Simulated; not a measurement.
Question: These are the eigenvalues of the occupied orbitals of an atom or ion with whole-number occupations (eV). All-electron calculation, Dirac Kohn-Sham, PBE, spin-unpolarised, spherical densities, finite nucleus; Fermi nuclear charge, rms radius of each element as measured or else 0.836 A^(1/3) + 0.57 fm. Program: a radial shooting solver on a logarithmic mesh with Libxc functionals.

| orbital | eigenvalue |
|---|---|
| 1s1/2 | -112662.7 |
| 2s1/2 | -20983.35 |
| 2p1/2 | -20246.85 |
| 2p3/2 | -16622.03 |
| 3s1/2 | -5302.747 |
| 3p1/2 | -4963.645 |
| 3p3/2 | -4130.985 |
| 3d3/2 | -3584.520 |
| 3d5/2 | -3414.565 |
| 4s1/2 | -1366.692 |
| 4p1/2 | -1213.597 |
| 4p3/2 | -997.7191 |
| 4d3/2 | -751.3017 |
| 4d5/2 | -711.4641 |
| 4f5/2 | -388.0394 |
| 4f7/2 | -377.7663 |
| 5s1/2 | -327.4828 |
| 5p1/2 | -268.4288 |
| 5p3/2 | -217.9551 |
| 5d3/2 | -130.8569 |
| 5d5/2 | -123.3106 |
| 6s1/2 | -75.4878 |
| 6p1/2 | -57.6205 |
| 6p3/2 | -48.2005 |
| 6d3/2 | -26.4127 |
| 7s1/2 | -23.9608 |

Which element is it, and in what charge state? The configuration may be excited. Open shells, if any, fill j = l - 1/2 first.

Answer: Z = 91, protactinium, charge +3: Pa3+ in [Rn] 6d1 7s1. The list shows which subshells hold electrons but not how many an open one holds; the 1s level, -4140.3 hartree, gives Z - s = 91.0 by -(Z - s)^2/2, which with screening and relativity narrows Z to a few neighbours, and the depths of the outer levels then fix element, charge and occupations together.

Time and hardware: the run behind this took 0.21 s of wall time on one thread (processor not recorded).
